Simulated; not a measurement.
Values are calculated unless marked as measured or tabulated.
Ra1.5+, configuration [Hg] 7s(up 0.5, down 0.5) 6p(up 3, down 2.5) (fractional occupations, a model configuration). Level of theory: scalar-relativistic Kohn-Sham, PBE, spin-polarised, spherical densities, finite nucleus; Fermi nuclear charge, rms radius 5.7211 fm (a radial shooting solver on a logarithmic mesh with Libxc functionals).

Radial electron density D(r) = 4 pi r^2 rho(r):

r (bohr)  D(r) (e/bohr)    spin D(r)
0.002794          61.61   0.00000627
0.003817          82.79    0.0000591
0.005257          104.7     0.000216
0.007239          120.9     0.000624
0.00997           125.1      0.00157
0.01362           117.5      0.00342
0.01876           110.6      0.00648
0.02583           124.9      0.00968
0.03557           158.1      0.00952
0.0486            169.2      0.00346
0.06692           142.7    -0.000746
0.09216           140.3       0.0110
0.1269            162.5       0.0173
0.1734            123.4    -0.000145
0.2388            97.77       0.0224
0.3288            113.2       0.0263
0.4528            68.46      0.00459
0.6187            37.03       0.0844
0.852             28.63       0.0183
1.173             14.45       0.0607
1.616             7.661        0.325
2.207             4.002        0.285
3.04              1.288       0.0809
4.186            0.4123      0.00677
5.765            0.1060    -0.000939
7.876          0.009936    -0.000232
10.85         0.0001722  -0.00000670

D(r) has 4 maxima, at r = 0.00935, 0.0452, 0.126, 0.313 bohr, and minima at 0.0185, 0.0798, 0.224 bohr, inside which lie 1.85, 10.90, 30.09 electrons.

Run time: the run behind this took 0.4 s of wall time on one thread of Arm Neoverse N1. The host was shared, so the time is rough.
